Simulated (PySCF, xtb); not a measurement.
diethyl ether (C4H10O), SMILES C(C)OCC. Other conformers were not sampled.

Harmonic wavenumbers (cm⁻¹) from GFN2-xTB (xtb) at its own minimum, in rising order: 59, 116, 200, 206, 295, 362, 500, 820, 840, 882, 958, 1069, 1083, 1098, 1130, 1152, 1180, 1256, 1276, 1343, 1349, 1398, 1401, 1464, 1475, 1488, 1495, 1496, 1501, 2834, 2848, 2875, 2962, 3039, 3044, 3046, 3047, 3051, 3055.

What does PBE0-D3(BJ)/def2-SVP (PySCF) give at its own minimum? (An estimate is asked for; the answer gives what the named calculation found.)

54, 122, 221, 258, 316, 381, 508, 798, 820, 863, 946, 1076, 1105, 1125, 1179, 1197, 1234, 1293, 1330, 1369, 1378, 1413, 1434, 1451, 1458, 1465, 1476, 1483, 1512, 2977, 2992, 3023, 3060, 3065, 3107, 3156, 3161, 3166, 3167. Paired by order, the mean absolute difference is 45 cm⁻¹ and the zero-point energies are 83.9 and 86.0 kcal/mol.
